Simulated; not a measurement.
C2H4BFO, SMILES `O/C=C/BF`. Charge 0, multiplicity 1.

Z-matrix (Å, degrees):
```
C
C 1 1.343
O 1 1.333 2 127.4
H 1 1.086 2 121.6 3 -180.0
B 2 1.517 1 118.5 3 -180.0
H 2 1.090 1 119.2 3 0.0
H 3 0.965 1 109.5 2 0.0
F 5 1.332 2 120.7 1 -180.0
H 5 1.202 2 122.2 1 -0.0
```

Problem. List the harmonic frequencies (cm⁻¹, unscaled) at PBE0-D4/def2-TZVP. (An estimate is asked.)

Solution. The program gave: 125, 184, 310, 425, 524, 585, 849, 903, 1020, 1069, 1112, 1144, 1188, 1334, 1373, 1432, 1679, 2588, 3142, 3196, 3812.

Problem. Is this a minimum?

Solution. Yes, all 21 modes are real.

Problem. Give the ideal-gas thermochemistry at 298.15 K and 1 bar (rigid rotor, harmonic oscillator; point group Cs, symmetry number 1).

Solution. Zero-point energy 167.4 kJ/mol; H(298) − E = 184.2 kJ/mol; entropy 307.1 J/(mol·K), of which translation 162.5, rotation 105.7, vibration 39.0; G(298) − E = 92.6 kJ/mol.

Problem. And at 400, 500, 600, 800 and 1000 K?

Solution. 
```tsv
T (K)	H − E (kJ/mol)	S (J/mol/K)	G − E (kJ/mol)
400	193.7	334.2	60.0
500	204.6	358.6	25.3
600	217.0	381.1	-11.7
800	244.9	421.1	-92.0
1000	275.9	455.7	-179.8
```

Wall times of runs on this molecule (9 atoms): PBE0-D4/def2-TZVP relaxation, 29 s; PBE0-D4/def2-TZVP vibrational analysis, 1.8 min. They ran on 2 threads of Arm Neoverse V2. The hosts were shared, so the times are rough. The program was a development build.
